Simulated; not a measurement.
The nuclear charge of the thorium ion Th+ is varied continuously with 89 electrons held in [Rn] 6d1 7s2. Calculated with a radial shooting solver on a logarithmic mesh with Libxc functionals: Dirac Kohn-Sham, LDA (Slater exchange, Perdew-Wang correlation), spin-unpolarised, spherical densities, point nucleus; open shells are shared between the two j in proportion to 2j + 1. By the Hellmann-Feynman theorem dE/dZ = E(electron-nucleus)/Z, the electronic potential at the nucleus.

Z = 89: E (hartree) -25772.9023; E(electron-nucleus)/Z (hartree) -742.696; HOMO 6d5/2; e(HOMO) (eV) -2.223; <r> HOMO (bohr) 3.633
Z = 89.2: E (hartree) -25921.7290; E(electron-nucleus)/Z (hartree) -745.572; HOMO 6d5/2; e(HOMO) (eV) -3.482; <r> HOMO (bohr) 3.424
Z = 89.4: E (hartree) -26071.1316; E(electron-nucleus)/Z (hartree) -748.455; HOMO 6d5/2; e(HOMO) (eV) -4.840; <r> HOMO (bohr) 3.258
Z = 89.6: E (hartree) -26221.1114; E(electron-nucleus)/Z (hartree) -751.345; HOMO 6d5/2; e(HOMO) (eV) -6.284; <r> HOMO (bohr) 3.122
Z = 89.8: E (hartree) -26371.6700; E(electron-nucleus)/Z (hartree) -754.242; HOMO 6d5/2; e(HOMO) (eV) -7.809; <r> HOMO (bohr) 3.006
Z = 90: E (hartree) -26522.8088; E(electron-nucleus)/Z (hartree) -757.147; HOMO 6d5/2; e(HOMO) (eV) -9.408; <r> HOMO (bohr) 2.905
Z = 90.2: E (hartree) -26674.5294; E(electron-nucleus)/Z (hartree) -760.060; HOMO 6d5/2; e(HOMO) (eV) -11.077; <r> HOMO (bohr) 2.816
Z = 90.4: E (hartree) -26826.8334; E(electron-nucleus)/Z (hartree) -762.981; HOMO 6d5/2; e(HOMO) (eV) -12.812; <r> HOMO (bohr) 2.737
Z = 90.6: E (hartree) -26979.7225; E(electron-nucleus)/Z (hartree) -765.911; HOMO 6d5/2; e(HOMO) (eV) -14.610; <r> HOMO (bohr) 2.665
Z = 90.8: E (hartree) -27133.1984; E(electron-nucleus)/Z (hartree) -768.849; HOMO 7s1/2; e(HOMO) (eV) -16.218; <r> HOMO (bohr) 3.371
Z = 91: E (hartree) -27287.2629; E(electron-nucleus)/Z (hartree) -771.796; HOMO 7s1/2; e(HOMO) (eV) -17.820; <r> HOMO (bohr) 3.302

The central difference of E at Z = 90 is -757.149 hartree, to compare with the third column; the second derivative is -14.5 hartree.

Cost: 11 timed runs behind this took 0.15 to 0.16 s of wall time each (median 0.15 s), on one thread (processor not recorded).
